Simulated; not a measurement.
Two members of one family (Series CuX(PH3)), computed with an electronic-structure code in the gas phase. The two geometries come from different levels. Binding counts from free atoms in the multiplicity of their measured ground term, without zero-point energy. Names give formal oxidation states. A dash marks a value that wasn't run or was left out as unsound. The structures are stationary points that may keep the symmetry of their start.

First: Cu(PH3)(vinyl) (singlet, charge 0, r2SCAN-D4/def2-SVP geometry).

| atom | x (Å) | y (Å) | z (Å) |
| --- | --- | --- | --- |
| Cu1 | -0.250 | -0.273 | 0.146 |
| P2 | -1.471 | 0.084 | 1.920 |
| H3 | -0.857 | 0.285 | 3.188 |
| H4 | -2.414 | -0.897 | 2.338 |
| H5 | -2.348 | 1.203 | 1.974 |
| C6 | 0.808 | -0.578 | -1.393 |
| C7 | 1.672 | 0.310 | -1.923 |
| H8 | 0.752 | -1.539 | -1.936 |
| H9 | 1.836 | 1.308 | -1.492 |
| H10 | 2.272 | 0.096 | -2.823 |

```csv
level,HOMO (eV),LUMO (eV),gap (eV),vertical IE (eV),binding per atom (eV)
PBE-D4/def2-SVP,-4.69,-1.19,3.51,–,3.49
r2SCAN-D4/def2-TZVP,-5.07,-1.42,3.65,7.89,3.40
PBE0-D4/def2-SVP,-5.76,-0.31,5.44,–,3.40
PBE0-D4/def2-TZVP,-6.03,-0.75,5.28,7.94,3.37
HSE06-D4/def2-TZVP,-5.63,-1.12,4.50,–,3.37
```

Metal–donor distances: 1 × P 2.18 Å, 1 × C 1.89 Å.

Second: Cu(PH3)(OMe) (singlet, charge 0, PBE0-D4/def2-SVP geometry).

```xyz
10

Cu   -0.128   -0.264   -0.459
P     1.408   -0.900   -1.818
H     2.377    0.042   -2.253
H     1.064   -1.424   -3.093
H     2.309   -1.927   -1.428
O    -1.454    0.237    0.620
C    -1.395    0.900    1.818
H    -0.841    0.356    2.620
H    -2.415    1.071    2.229
H    -0.925    1.911    1.764
```

Q: What does the change do? Estimate second minus first.

A: 
| level | Δ HOMO (eV) | Δ LUMO (eV) | Δ gap (eV) | Δ vertical IE (eV) | Δ binding per atom (eV) |
| --- | --- | --- | --- | --- | --- |
| PBE-D4/def2-SVP | 0.68 | 0.12 | -0.56 | – | -0.18 |
| r2SCAN-D4/def2-TZVP | 0.42 | 0.08 | -0.34 | -0.26 | -0.17 |
| PBE0-D4/def2-SVP | 0.46 | 0.07 | -0.39 | – | -0.20 |
| PBE0-D4/def2-TZVP | 0.33 | 0.03 | -0.30 | -0.25 | -0.19 |
| HSE06-D4/def2-TZVP | 0.32 | 0.03 | -0.30 | – | -0.19 |

Metal–donor distances: 1 × P 2.15 Å, 1 × O 1.78 Å.

Time and hardware: 18 timed runs behind this (inputs of 10 atoms) needed 1.1 to 58 s of wall time each (median 6.5 s), on 4 threads of AMD EPYC 7571 or Arm Neoverse V1. Among them: PBE-D4/def2-SVP single point (2 runs), 1.1 to 1.9 s each; PBE0-D4/def2-SVP single point (2 runs), 1.5 to 3.1 s each; PBE0-D4/def2-TZVP single point (5 runs), 2.9 to 38 s each; r2SCAN-D4/def2-TZVP single point (5 runs), 4.2 to 58 s each; r2SCAN-D4/def2-SVP relaxation, 20 s; PBE0-D4/def2-SVP relaxation, 25 s. The times give a sense of scale, and aren't a controlled comparison. The hosts were shared, and the program was a development build.
